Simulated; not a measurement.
Minus the highest occupied eigenvalue as an estimate of the ionisation energy, Bh to Bh16+. The LB94 potential has the -1/r tail that LDA and GGA lack but no energy functional. Method: Dirac Kohn-Sham, LB94 model potential, spin-unpolarised, spherical densities, finite nucleus; open shells fill j = l - 1/2 first; Fermi nuclear charge, rms radius 5.97 fm (estimated from 0.836 A^(1/3) + 0.57 fm); computed with a radial shooting solver on a logarithmic mesh with Libxc functionals.

species      configuration   HOMO  -e(HOMO) (eV)  <r> (bohr)  IE, NIST (eV)       kind
Bh       [Rn] 5f14 6d5 7s2  6d5/2          8.043        2.24            7.7  semi-emp.
Bh+      [Rn] 5f14 6d4 7s2  6d3/2         19.247        1.93           17.5  semi-emp.
Bh2+     [Rn] 5f14 6d4 7s1  7s1/2         28.420        2.53           26.7  semi-emp.
Bh3+         [Rn] 5f14 6d4  6d3/2         38.980        1.83           37.3  semi-emp.
Bh4+         [Rn] 5f14 6d3  6d3/2         51.360        1.76           49.0  semi-emp.
Bh5+         [Rn] 5f14 6d2  6d3/2         64.511        1.69           62.1  semi-emp.
Bh6+         [Rn] 5f14 6d1  6d3/2         78.367        1.64           74.9  semi-emp.
Bh7+             [Rn] 5f14  5f7/2         130.68       0.829            134     theory
Bh8+             [Rn] 5f13  6p3/2         150.37        1.29            148     theory
Bh9+             [Rn] 5f12  6p3/2         169.89        1.26            178     theory
Bh10+            [Rn] 5f11  6p3/2         189.98        1.24            198     theory
Bh11+            [Rn] 5f10  6p3/2         210.60        1.21            228     theory
Bh12+             [Rn] 5f9  6p3/2         231.75        1.19            255     theory
Bh13+             [Rn] 5f8  6p3/2         253.40        1.17            281     theory
Bh14+             [Rn] 5f7  6p3/2         275.53        1.15            318     theory
Bh15+             [Rn] 5f6  6p3/2         298.13        1.13            337     theory
Bh16+             [Rn] 5f5  6p3/2         321.25        1.11            374     theory

Reference values: NIST Atomic Spectra Database (exp. = measured, semi-emp. = semi-empirical, theory = theoretical value adopted there). Spin polarisation and multiplet splitting are left out.

Beside tabulated values, note that spin-unpolarised runs miss the spin-polarisation part of the exchange energy of open shells.

Run times: 17 timed runs behind this needed 0.14 to 2.7 s of wall time each (median 0.15 s), on one thread (processor not recorded).
